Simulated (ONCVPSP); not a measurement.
Building the ONCV potential for Ru (PBE, scalar-relativistic).

ONCVPSP 4.0.1 input, shortened (lines: element, Z, core and valence counts, functional; n l f; lmax; l rc ep ncon nbas qcut; lloc lpopt rc5 dvloc0; l nproj debl; icmod fcfact rcfact), PBE, scalar-relativistic:

```
  Ru 44.00    6    4        4      upf
    1    0    2.00
    2    0    2.00
    2    1    6.00
    3    0    2.00
    3    1    6.00
    3    2   10.00
    4    0    2.00
    4    1    6.00
    4    2    7.00
    5    0    1.00
    2
    0    1.65    0.00    4    8    8.70
    1    1.20    0.00    5   10    8.10
    2    1.60    0.00    5    9    6.60
    4    4    0.95    2.00
    0    2    0.90
    1    2    3.00
    2    2    2.00
    0    0.00    0.00
```

All-electron outer shells of the reference configuration (PBE, scalar-relativistic, ld1.x):

| shell | level (eV) | outermost node (bohr) | outermost maximum (bohr) |
| --- | --- | --- | --- |
| 3d | -273.12 | – | 0.30 |
| 4s | -76.37 | 0.48 | 0.92 |
| 4p | -46.42 | 0.49 | 0.98 |
| 4d | -5.20 | 0.48 | 1.21 |
| 5s | -4.24 | 1.24 | 2.73 |

(1) Estimate the cutoffs (Ha) at which the residual kinetic energy of the hardest occupied pseudo-wave falls to 1 and 0.1 mHa per electron.

(2) What does a ghost test show?

(3) Which valence shell sets the plane-wave cutoff?

(4) Tests: 4s2 4p6 4d7 5s0; 4s2 4p6 4d6 5s0; 4s2 4p6 4d5 5s0; 4s2 4p6 4d6 5s2. Which has the largest error in its energy relative to the reference configuration, and how large is it?

Results:

(1) 36 Ha and 199 Ha.

(2) No bound ghost flagged; GHOST(+) flagged for s at 248.6 eV.

(3) 4p: 36 Ha for 1 mHa per electron, against 24 Ha for 4s.

(4) 4s2 4p6 4d6 5s0, with -1.7 meV (all-electron minus pseudo) on +25.48 eV.

Timing: the ONCVPSP run behind this took 5 s on one thread (processor not recorded).
